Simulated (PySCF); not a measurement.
Ionisation energy of Md by level of theory

Md [Rn] 5f13 7s2 (2F) → Md⁺ [Rn] 5f13 7s1 (3F), as a difference of total energies. Computed with PySCF 2.14 in cc-pVDZ-X2C (9s8p6d4f1g, 100 functions), with scalar relativity by spin-free X2C-1e. Correlated levels: valence: [Xe] 4f14 5d10 frozen; valence and next inner shell: [Kr] 4d10 4f14 frozen. The calculations carry no spin-orbit coupling.

| method | ionisation energy (eV) |
| --- | --- |
| UHF | 5.329 |
| LDA | 6.845 |
| PBE | 6.577 |
| PBE0 | 6.400 |
| r2SCAN | 6.317 |
| MP2 (valence) | 6.429 |
| SCS-MP2 (valence) | 6.391 |
| MP2 (valence and next inner shell) | 6.456 |
| SCS-MP2 (valence and next inner shell) | 6.410 |

How much does correlation contribute at MP2 (valence and next inner shell)?

6.456 − (5.329) = 1.127 eV, measured against UHF.

Errors of the correlated levels include the incompleteness of this basis and the frozen core.

For comparison: 6.58 ± 0.07 eV (semi-empirical (NIST evaluation); NIST Atomic Spectra Database, ionization energies).
